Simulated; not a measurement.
All-electron atom: Cf+ in [Rn] 5f10 7p1 (not the ground configuration). Calculated with a radial shooting solver on a logarithmic mesh with Libxc functionals: Dirac Kohn-Sham, PBEsol, spin-unpolarised, spherical densities, point nucleus; open shells fill j = l - 1/2 first. Some entries of the table are withheld. Estimate them.

orbital  occ.  eigenvalue (eV)  <r> (bohr)
1s1/2       2        -135418.6     0.01237
2s1/2       2        -25920.87         (1)
2p1/2       2              (2)     0.04099
2p3/2       4              (3)     0.05209
3s1/2       2        -6676.685      0.1335
3p1/2       2        -6275.345      0.1249
3p3/2       4        -5040.667      0.1448
3d3/2       4              (4)      0.1244
3d5/2       6              (5)      0.1301
4s1/2       2        -1766.378      0.2884
4p1/2       2        -1582.741         (6)
4p3/2       4        -1250.584         (7)
4d3/2       4        -964.8669      0.3183
4d5/2       6        -905.3549      0.3294
4f5/2       6        -528.7978      0.3132
4f7/2       8        -512.4876      0.3185
5s1/2       2        -407.6732      0.5894
5p1/2       2        -333.1393      0.6088
5p3/2       4        -248.5831      0.6898
5d3/2       4        -140.6845      0.7585
5d5/2       6        -128.1556      0.7865
6s1/2       2         -63.7515         (8)
6p1/2       2         -41.9495       1.459
6p3/2       4         -28.9737       1.731
5f5/2       6         -12.4313       1.174
5f7/2       4         -10.8179       1.221
7s1/2       0         -10.0283       3.553
6d3/2       0          -7.6859       2.849
6d5/2       0          -7.0503       3.046
7p1/2       1              (9)       4.424
7p3/2       0             (10)       5.089

Answer. 
(1) 2s1/2 <r> (bohr): 0.05107
(2) 2p1/2 eigenvalue (eV): -25033.01
(3) 2p3/2 eigenvalue (eV): -19762.35
(4) 3d3/2 eigenvalue (eV): -4425.832
(5) 3d5/2 eigenvalue (eV): -4185.310
(6) 4p1/2 <r> (bohr): 0.2858
(7) 4p3/2 <r> (bohr): 0.3241
(8) 6s1/2 <r> (bohr): 1.305
(9) 7p1/2 eigenvalue (eV): -6.5250
(10) 7p3/2 eigenvalue (eV): -5.4467

Cost: the calculation behind this took 0.29 s of wall time on one thread (processor not recorded).
